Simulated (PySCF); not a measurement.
Isomers of C6H10O3, one GFN2-xTB conformer each. Single-point energies are computed at PBE0/pcSseg-1 (PySCF, gas phase, no added dispersion term), electronic only.

```json
{"SMILES": "C=CCOC(=O)[C@H](C)O", "GFN2-xTB relative energy (kcal/mol)": "10.2"}
{"SMILES": "CC(C)O[C@H]1OCC1=O", "GFN2-xTB relative energy (kcal/mol)": "17.3"}
{"SMILES": "C=C(OCC)OC(C)=O", "GFN2-xTB relative energy (kcal/mol)": "0.0"}
{"SMILES": "C[C@H](O)C(=O)OC1CC1", "GFN2-xTB relative energy (kcal/mol)": "3.2"}
```

Conformers: `[CH2:1]=[CH:2][CH2:3][O:4][C:5](=[O:6])[C@H:7]([CH3:8])[OH:9]` with C1–C2–C3–O4 122°, C2–C3–O4–C5 85°, C3–O4–C5–O6 1°, O4–C5–C7–C8 -74°, C5–C7–O9–H 24°; `[CH3:1][CH:2]([CH3:3])[O:4][C@H:5]1[O:6][CH2:7][C:8]1=[O:9]` with C1–C2–O4–C5 -74°, C2–O4–C5–O6 83°; `[CH2:1]=[C:2]([O:3][CH2:4][CH3:5])[O:6][C:7]([CH3:8])=[O:9]` with C1–C2–O3–C4 -9°, C2–O3–C4–C5 -172°, C1–C2–O6–C7 124°, C2–O6–C7–C8 176°; `[CH3:1][C@H:2]([OH:3])[C:4](=[O:5])[O:6][CH:7]1[CH2:8][CH2:9]1` with C1–C2–O3–H -94°, C1–C2–C4–O5 103°, C2–C4–O6–C7 177°, C4–O6–C7–C8 130°.

**Question.** What does PBE0/pcSseg-1 give for the same structures?

**Answer.** 
```
              SMILES  PBE0/pcSseg-1 E (Eh)  PBE0/pcSseg-1 (kcal/mol)  GFN2-xTB (kcal/mol)  point group
     C=C(OCC)OC(C)=O            -459.74509                       0.0                  0.0           C1
 C=CCOC(=O)[C@H](C)O            -459.74458                       0.3                 10.2           C1
C[C@H](O)C(=O)OC1CC1            -459.74026                       3.0                  3.2           C1
  CC(C)O[C@H]1OCC1=O            -459.71273                      20.3                 17.3           C1
```

Both levels put the same isomer lowest; measured from each level's own lowest isomer, the values differ by up to 9.9 kcal/mol (C=CCOC(=O)[C@H](C)O: 10.2 against 0.3). As drawn, the lowest has a C(=O)–O unit and a C=C bond outside aromatic rings, which the highest lacks; the highest has a four-membered ring, which the lowest lacks. Neighbours under 2.5 kcal/mol apart (C=C(OCC)OC(C)=O and C=CCOC(=O)[C@H](C)O) can change places with a better method, another conformer or zero-point energy.

**Question.** Which frontier levels, dipoles and rotational constants go with these structures?

**Answer.** 
```tsv
SMILES	HOMO (eV, PBE0/pcSseg-1)	LUMO (eV)	dipole (D)	A, B, C (MHz)
C=C(OCC)OC(C)=O	-6.79	0.11	1.31	2799, 1008, 818.6
C=CCOC(=O)[C@H](C)O	-7.86	-0.23	2.89	3916, 791.8, 737.2
C[C@H](O)C(=O)OC1CC1	-7.82	0.09	3.09	3822, 864.5, 783.7
CC(C)O[C@H]1OCC1=O	-7.63	-1.20	1.98	3227, 1025, 822.9
```

**Question.** As an exercise, what shares would exp(−E/RT) give at 500 K from these electronic energies alone (no entropy, no degeneracies)?

**Answer.** RT = 0.994 kcal/mol: C=C(OCC)OC(C)=O 56.4 %, C=CCOC(=O)[C@H](C)O 40.9 %, C[C@H](O)C(=O)OC1CC1 2.7 %, CC(C)O[C@H]1OCC1=O under 0.1 %.

Time and hardware: 4 timed runs behind this (PBE0/pcSseg-1 NMR shielding; inputs of 19 atoms) took 38 s to 1.9 min of wall time each, on one thread of Arm Neoverse N1 (where recorded). Some hosts were shared with other jobs, which can slow a run.
